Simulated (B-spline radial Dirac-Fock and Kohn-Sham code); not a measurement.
In the model described below, an M3 (3p3/2) vacancy in the Es⁴⁺ ion in the configuration 1s2 2s2 2p6 3s2 3p6 3d10 4s2 4p6 4d10 4f14 5s2 5p6 5d10 5f9 6s2 6p6, inside a Watson sphere of charge -4 and radius 1.6 Å (a model of the Madelung potential; inside it an electron's potential energy is raised by 36.0 eV), lives for 0.055 fs, which corresponds to a natural width of 11.9 eV. Out of 1000 such holes, about 18 decay by emitting a photon, 741 by a Coster-Kronig transition that moves the hole within the M shell, and the rest by ordinary Auger emission. The strongest X-ray line is Mγ (M3-N5) at 4299.5 eV, with 53 % of the radiative rate. The strongest electron group is M3-M5N7 near 279 eV, with 30 % of the non-radiative rate. The Coster-Kronig yields by final subshell (the deeper hole where both stay in the shell) are M4 0.043, M5 0.698. Independent-particle models tend to overestimate Coster-Kronig rates.

Input file task.json (cfg lists n, l and occupation; rrms is the nuclear radius in fm):

```json
{"items": [{
  "Z": 99,
  "q": 4,
  "cfg": [[1, 0, 2], [2, 0, 2], [2, 1, 6], [3, 0, 2], [3, 1, 6], [3, 2, 10], [4, 0, 2], [4, 1, 6], [4, 2, 10], [4, 3, 14], [5, 0, 2], [5, 1, 6], [5, 2, 10], [5, 3, 9], [6, 0, 2], [6, 1, 6]],
  "A": 252,
  "rrms": 5.8505,
  "watson": [-4, 1.6],
  "do": ["binding", "quiet", "decay"],
  "holes": ["K", "L1", "L2", "L3", "M1", "M2", "M3", "M4", "M5", "N1", "N2", "N3", "N4", "N5", "N6", "N7"]
}]}
```

Launch: `python xray_run.py task.json out`

Level of theory: one-electron (LDA, Dirac) transition rates at Dirac-Fock energies; a radial B-spline solver.

Values without a named source are computed, but for edge energies of neutral atoms, which are taken from tables.
